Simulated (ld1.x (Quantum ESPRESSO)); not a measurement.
# francium: TM semilocal pseudisation with PW91, scalar-relativistic reference atom.

| Property | Result |
| --- | --- |
| Element | francium |
| Generator | ld1.x (Quantum ESPRESSO) 7.5 |
| Type | norm-conserving Troullier–Martins (semilocal form) |
| Functional | PW91 |
| Relativity | scalar-relativistic |
| Frozen core | [Rn] |
| Valence charge | 1 |
| Reference configuration | 6d0 7s0 7p1 |
| Partial waves | 7s (bound, empty): rc 3.95 bohr; 7p (bound): rc 4.20 bohr; 6d (bound, empty): rc 4.10 bohr |
| Local potential | the d channel |
| Core correction | a·sin(br)/r model core, default radius (core density twice the valence density) |

All-electron outer shells of the reference configuration (PW91, scalar-relativistic, ld1.x):

```
shell  level (eV)  outermost node (bohr)  outermost maximum (bohr)
   6s      -30.03                   0.88                      1.58
   6p      -13.70                   1.01                      1.93
   7s       -2.93                   2.11                      4.36
   7p       -1.28                   2.77                      7.09
   6d       -1.02                   1.28                      3.61
```

What the tests gave:

* Cutoffs needed: 6 Ry and 6 Ry (the cutoffs (Ry, on a coarse ladder) from which the occupation-weighted sum of valence levels, in a spherical-Bessel basis at the reference potential, stays within 10 and 1 mRy of its value at 400 Ry)
* Ghost test: no extra level below or beside the all-electron valence levels (s, p, d tested); the semilocal form is local in each channel, so this says nothing of the separable form that plane-wave codes build from it (spherical-Bessel basis up to 400 Ry, 20 bohr box)
* Largest excitation error: +23 meV (all-electron minus pseudo) for 6d0 7s1 7p0, out of 4 test configurations

Generation and tests took about 1.7 s on one core of a shared server CPU.
